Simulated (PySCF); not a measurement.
Spectrum to structure. The calculation used TDDFT wB97X-D/def2-SVPD, vertical, gas phase, core orbitals frozen in the response in PySCF. Geometries: GFN2-xTB, one conformer each.

| state | E (eV) | f | main configurations (H = HOMO, L = LUMO) |
| --- | --- | --- | --- |
| S1 | 5.92 | 0.0013 | H-1→L+1 (87%), H-1→L (11%) |
| S2 | 6.71 | 0.402 | H→L (92%) |
| S3 | 6.98 | 0.0004 | H-2→L (74%), H→L+3 (10%) |
| S4 | 7.03 | 0.0015 | H→L+2 (72%), H-2→L (12%), H→L+3 (10%) |
| S5 | 7.09 | 0.0087 | H→L+3 (68%), H→L+2 (13%) |
| S6 | 7.66 | 0.0037 | H→L+1 (92%) |
| S7 | 8.12 | 0.0010 | H→L+4 (68%), H→L+5 (15%) |
| S8 | 8.15 | 0.0030 | H-1→L+3 (29%), H-3→L+1 (25%), H-2→L+3 (18%) |

Triplets computed (Tamm–Dancoff): 4.13, 5.41, 6.33 eV.

Question: Which structure fits? All have the formula C5H10O2Si.
A. `CO[C@]1(C(C)=O)C[SiH2]1`
B. `CC(=O)[C@@H]1C[C@@H]1O[SiH3]`
C. `C/C=C(\C)[SiH2]OC=O`
D. `C=CO[SiH2]CC(C)=O`

Answer: C. Its S1, at 5.92 eV, is the highest among the candidates; the nearest of the others has S1 at 4.59 eV. S1 is HOMO-1→LUMO+1 (87%), HOMO-1→LUMO (11%). S1 has the pattern of n→π* at C=O. At the same level the other candidates give, for their lowest levels:
- `CO[C@]1(C(C)=O)C[SiH2]1`: 4.37 eV (f 0.014); 5.46 eV (f 0.223); 6.26 eV (f 0.045); 6.44 eV (f 0.020); 6.80 eV (f 0.009); T1 3.83 eV; HOMO -8.46, LUMO 0.82 eV
- `C=CO[SiH2]CC(C)=O`: 4.49 eV (f 0.002); 6.66 eV (f 0.047); 6.86 eV (f 0.165); 7.06 eV (f 0.065); 7.10 eV (f 0.060); T1 3.98 eV; HOMO -9.08, LUMO 1.13 eV
- `CC(=O)[C@@H]1C[C@@H]1O[SiH3]`: 4.59 eV (f 0.001); 6.45 eV (f 0.101); 6.97 eV (f 0.023); 7.24 eV (f 0.005); 7.50 eV (f 0.016); T1 4.08 eV; HOMO -9.20, LUMO 1.29 eV

The values belong to the conformer `[CH3:1]/[CH:2]=[C:3](\[CH3:4])[SiH2:5][O:6][CH:7]=[O:8]`: C2–C3–Si5–O6 -1°, C3–Si5–O6–C7 179°, Si5–O6–C7–O8 0°.

Time and hardware: 4 timed runs behind this (TDDFT wB97X-D/def2-SVPD; inputs of 18 atoms) took 86 s to 3.3 min of wall time each, on one thread of various Arm Neoverse and Intel Xeon processors. The hosts were shared with other jobs, which can slow a run.
